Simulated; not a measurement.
Sg11+, 95 electrons, occupied as [Hg] 5f(5/2: 6, 7/2: 6) 6p(1/2: 2, 3/2: 1) (not the ground configuration). Calculated with a radial shooting solver on a logarithmic mesh with Libxc functionals: Dirac Kohn-Sham, PBE, spin-unpolarised, spherical densities, finite nucleus; Fermi nuclear charge, rms radius 5.97 fm (estimated from 0.836 A^(1/3) + 0.57 fm).

Normalised radial functions P(r) = r R(r) (large component), r in bohr:

```
   r/bohr * 6s1/2, o 6p1/2, + 5f5/2 (the largest magnitude, 1.25, reaches the edge; | marks zero, & curves that meet)
 0.001717                             +o *
 0.002624                             + o *
 0.004042                             + o *
 0.006225                             +  &
 0.009513                             +*  o
  0.01465                           * +    o
  0.02257                        *    +    o
  0.03449                        *    |+o
  0.05312                         o   |*+
  0.08118                      o      |     + *
    0.125                             |&          +
   0.1926                  *          |         o    +
   0.2943                          o  |  * +
   0.4533             + o             |             *
   0.6983  +             *            |         o
    1.067   *       +                 |                        o
    1.644                    *   +    |          o
    2.511                            &|o
    3.869                             &
```

6s1/2: eigenvalue -255.22 eV, 5 radial nodes at r = 0.0116, 0.0498, 0.129, 0.281, 0.588 bohr, <r> = 1.03 bohr, 90 % of the charge inside 1.43 bohr. 6p1/2: eigenvalue -222.51 eV, 4 radial nodes at r = 0.0402, 0.121, 0.278, 0.605 bohr, <r> = 1.09 bohr, 90 % of the charge inside 1.53 bohr. 5f5/2: eigenvalue -203.29 eV, 1 radial node at r = 0.328 bohr, <r> = 0.792 bohr, 90 % of the charge inside 1.19 bohr.

The calculation behind this took 0.4 s of wall time on one thread (processor not recorded).
